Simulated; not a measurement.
All-electron atom: the strontium ion Sr30+ in [He] 2s2 2p4.

Method: Dirac Kohn-Sham, exchange-only PBE, spin-unpolarised, spherical densities, point nucleus; open shells fill j = l - 1/2 first; computed with a radial shooting solver on a logarithmic mesh with Libxc functionals.

Energy parts (eV):
part                   energy
total              -64269.192
kinetic             66723.861
electron-nucleus  -136584.627
Hartree              6986.379
exchange            -1394.806

Orbitals (lengths in bohr, moments of r in powers of bohr):
orbital  occ.  eigenvalue (eV)       <r^4>  small-component weight
1s1/2       2        -17801.48  0.00001089                1.91e-02
2s1/2       2        -3804.299    0.001750                4.16e-03
2p1/2       2        -3655.788    0.001128                4.12e-03
2p3/2       2        -3580.346    0.001228                4.03e-03
3s1/2       0        -1566.968     0.04517                1.65e-03
3p1/2       0        -1518.084     0.03929                1.62e-03
3p3/2       0        -1498.161     0.04142                1.59e-03
3d3/2       0        -1436.845     0.02517                1.51e-03
3d5/2       0        -1431.856     0.02560                1.50e-03

The highest occupied level is 2p3/2 at -3580.3 eV. The density falls to 0.001 e/bohr^3 at r = 0.58 bohr.

Run time: the run behind this needed 0.07 s of wall time on one thread (processor not recorded).
